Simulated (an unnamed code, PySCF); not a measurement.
CH₇Cl₂NSi₂ (SMILES CN([SiH2]Cl)[SiH2]Cl), singlet, at a GFN2-xTB geometry. Base run: CASSCF(6,6)/STO-3G (PySCF).

Input for PySCF:
```python
from pyscf import gto, scf, mcscf
import numpy

mol = gto.Mole()
mol.atom = '''
    Si    1.569648    0.419395   -0.588244
    Cl    2.825595   -0.830872    0.359867
    N    -0.006508    0.341832    0.131502
    C    -0.110390    0.849944    1.492457
    Si   -1.323818   -0.607960   -0.472733
    Cl   -3.017490    0.421520   -0.155013
    H     1.436904    0.001881   -1.972842
    H     2.057349    1.782755   -0.408127
    H     0.236620    0.109884    2.218356
    H    -1.143336    1.103327    1.723945
    H     0.496337    1.748062    1.604541
    H    -1.445259   -1.883254    0.233198
    H    -1.110134   -0.756240   -1.903166
'''
mol.basis = 'sto-3g'
mol.charge = 0
mol.spin = 0
mol.verbose = 4
mol.build()

mf = scf.RHF(mol)
mf.kernel()
mc = mcscf.CASSCF(mf, 6, 6)
mc.fix_spin_(ss=0.0)
mc.kernel()
occ = numpy.linalg.eigvalsh(mc.fcisolver.make_rdm1(mc.ci, mc.ncas, mc.nelecas))[::-1]
ss = mc.fcisolver.spin_square(mc.ci, mc.ncas, mc.nelecas)[0]
print('natural occupations', occ.round(4), ' <S^2>', round(ss, 4))
```

Programs used: unnamed code, PySCF; a row that names a program was run with it.

Each row names what was changed in the base input (with any setting that the change needs).

```json
[
 {"change": "base", "ΔE vs base (kcal/mol)": "0.000", "natural occupations": "1.99 1.98 1.98 0.02 0.02 0.02", "<S^2> of the state": "0.00", "outcome": "converged"},
 {"change": "code = unnamed", "ΔE vs base (kcal/mol)": "0.017", "natural occupations": "-", "<S^2> of the state": "-", "outcome": "converged"},
 {"change": "conv_tol = 1e-5", "ΔE vs base (kcal/mol)": "0.000", "natural occupations": "1.99 1.98 1.98 0.02 0.02 0.02", "<S^2> of the state": "0.00", "outcome": "converged"},
 {"change": "state_average = 2 states", "ΔE vs base (kcal/mol)": "15.81", "natural occupations": "-", "<S^2> of the state": "-", "outcome": "converged"},
 {"change": "orbitals = fixed (CASCI)", "ΔE vs base (kcal/mol)": "32.28", "natural occupations": "2.00 2.00 2.00 0.00 0.00 0.00", "<S^2> of the state": "0.00", "outcome": "converged"},
 {"change": "solver = newton", "ΔE vs base (kcal/mol)": "10.05", "natural occupations": "1.99 1.98 1.98 0.02 0.02 0.01", "<S^2> of the state": "0.00", "outcome": "converged"},
 {"change": "fix_spin_ = off", "ΔE vs base (kcal/mol)": "-", "natural occupations": "-", "<S^2> of the state": "-", "outcome": "not converged"},
 {"change": "orbitals = fixed (CASCI); correction = SC-NEVPT2", "ΔE vs base (kcal/mol)": "-83.7", "natural occupations": "2.00 2.00 2.00 0.00 0.00 0.00", "<S^2> of the state": "0.00", "outcome": "converged"},
 {"change": "active space = 4 electrons, 3 orbitals", "ΔE vs base (kcal/mol)": "25.94", "natural occupations": "2.00 1.98 0.02", "<S^2> of the state": "0.00", "outcome": "converged"},
 {"change": "correction = SC-NEVPT2", "ΔE vs base (kcal/mol)": "-88.2", "natural occupations": "1.99 1.98 1.98 0.02 0.02 0.02", "<S^2> of the state": "0.00", "outcome": "converged"},
 {"change": "start = MP2 natural orbitals", "ΔE vs base (kcal/mol)": "0.000", "natural occupations": "1.99 1.98 1.98 0.02 0.02 0.02", "<S^2> of the state": "0.00", "outcome": "converged"}
]
```

Active orbitals are taken around the Fermi level unless the row says otherwise; CASSCF can end in different local minima, and two programs can end on different orbitals. State-averaged rows give the lowest state.
